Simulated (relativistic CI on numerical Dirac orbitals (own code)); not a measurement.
**Line list: Electric-dipole lines, Og¹⁰³⁺**

These numbers are calculated, not measured: Dirac-Coulomb-Breit CI, orbitals from a KLI potential per configuration, model QED, unscaled Slater integrals (own radial code, finite nucleus).

Configuration list (outside the closed core [Ne]): 3s2 3p3, 3s2 3p2 3d, 3s 3p4, 3s2 3p 3d2, 3p5, 3s 3p3 3d, 3p3 3d2, 3s 3p2 3d2, 3p4 3d, 3s2 3p 3d 4s, 3s2 3p2 4s, 3s2 3p 3d 4p, 3s2 3p2 4p, 3s 3p2 3d 4s, 3s2 3p2 4d, 3s2 3p2 4f. Levels of other configurations are missing.

```csv
λ vac (nm),Lower,Upper,A (s⁻¹),log gf,S velocity/length
0.14372,3s2 3p3 2P°_3/2 [1],3s2 3p2 4d 2D_5/2 [85],8.41e+14,0.19,0.98
0.14903,3s2 3p2 3d 2D_3/2 [2],3s2 3p2 4f 2F°_5/2 [87],1.81e+15,0.56,0.98
0.16036,3s2 3p2 3d 2D_5/2 [3],3s2 3p2 4f 2F°_7/2 [92],1.80e+15,0.74,0.98
0.27015,3s2 3p2 3d 2D_3/2 [2],3s2 3p 3d2 2D°_3/2 [26],7.98e+14,0.54,0.99
0.27066,3s2 3p2 3d 2D_5/2 [3],3s2 3p 3d2 2P°_3/2 [53],6.15e+14,0.43,0.97
0.27082,3s2 3p2 3d 2G_7/2 [13],3s2 3p 3d2 2G°_7/2 [109],4.01e+14,0.55,1.00
0.27103,3s2 3p3 2P°_3/2 [1],3s2 3p2 3d 2D_3/2 [16],7.76e+14,0.53,1.02
0.27134,3s2 3p3 4S°_3/2 [4],3s2 3p2 3d 4P_1/2 [84],6.14e+14,0.13,1.01
0.27135,3s2 3p3 2P°_3/2 [1],3s2 3p2 3d 2P_1/2 [15],5.27e+14,0.07,1.01
0.27152,3s2 3p2 3d 2D_5/2 [3],3s2 3p 3d2 2F°_7/2 [52],5.44e+14,0.68,1.00
0.27171,3s2 3p3 4S°_3/2 [4],3s2 3p2 3d 2D_3/2 [83],3.13e+14,0.14,1.01
0.27173,3s2 3p2 3d 2D_5/2 [3],3s2 3p 3d2 2D°_5/2 [51],6.18e+14,0.61,0.99
0.27195,3s 3p3 3d 2F°_7/2 [20],3s 3p2 3d2 2F_7/2 [137],5.79e+14,0.71,1.00
0.27288,3s2 3p3 2P°_3/2 [1],3s2 3p2 3d 2D_5/2 [14],3.67e+14,0.39,1.03
0.27291,3s2 3p3 2P°_1/2 [6],3s2 3p2 3d 2D_3/2 [86],3.67e+14,0.21,1.02
0.27347,3s2 3p3 2D°_5/2 [5],3s2 3p2 3d 2F_5/2 [82],2.42e+14,0.21,1.01
0.27376,3s2 3p2 3d 2G_9/2 [28],3s2 3p 3d2 4G°_9/2 [168],3.87e+14,0.64,1.00
0.27403,3s2 3p3 2D°_5/2 [5],3s2 3p2 3d 2F_7/2 [81],2.32e+14,0.32,1.03
0.27614,3s2 3p2 3d 2D_3/2 [2],3s2 3p 3d2 4G°_5/2 [24],3.58e+14,0.39,1.00
0.27948,3s2 3p 3d2 4G°_5/2 [24],3s 3p2 3d2 2G_7/2 [132],4.55e+14,0.63,1.04
```

Terms are leading LS components. Brackets give the number of a level in order of energy, since labels repeat. The list gives strong lines, with weight on those to low levels, among the lowest 200 of 822 levels, so that lines to higher ones, which can be the strongest, are missing. Levels whose partners in the same complex of configurations lie outside the list can be far off, and so can their lines. Rates are taken at the computed energies, electric ones in the length gauge. A velocity-to-length ratio far from 1 marks an uncertain rate.

At this charge energies of transitions that change n are usually good to better than 1 %, and those within a shell (Δn = 0) to a few per cent.

**Question.** From the table, what is the radiative lifetime of 3s2 3p2 4d 2D_5/2?

**Answer.** The listed rates from this level add up to about 8.41e+14 s⁻¹, 100 % of its decay; with all channels τ = 1.18e-15 s.

LS names give the leading component of a level, which can be under half, so a name can repeat, a term be missing and a line seem to break the LS rules.

Timing: the run behind this took 0.56 s of wall time on one thread (processor not recorded).
